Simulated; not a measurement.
Cartesian coordinates in Å:
```
B -0.8310 1.3682 1.6441
Al -0.2075 0.2622 -0.0604
N 0.4502 1.1135 -1.4873
C -0.3180 -1.6716 -0.2483
O 0.9316 -1.2963 0.5222
H -0.0792 2.0435 2.2948
H -1.9652 1.3893 2.0393
H 0.4539 0.7569 -2.4290
H 0.7651 2.0699 -1.4845
H -0.0350 -2.1603 -1.1807
H -0.8826 -2.3603 0.3760
H 1.7176 -1.5151 0.0139
```

Charge 0, multiplicity 1. The bonds changed during the relaxation, so this is another structure than the one it started from.

(1) List the PBE/def2-TZVPP orbital energies in eV (the Gaussian-basis code of the program). (Estimate.)

## Answers

(1) The program gave: Occupied: -1505.38, -511.40, -379.26, -269.46, -176.93, -105.68, -67.74, -67.60, -67.56, -26.16, -19.97, -16.59, -13.20, -11.75, -11.29, -10.88, -10.07, -9.13, -8.41, -7.84, -6.43, -5.63, -5.44. Lowest empty: -2.93, -0.48, 0.10, 0.58, 1.30, 1.75, 1.90, 2.27.
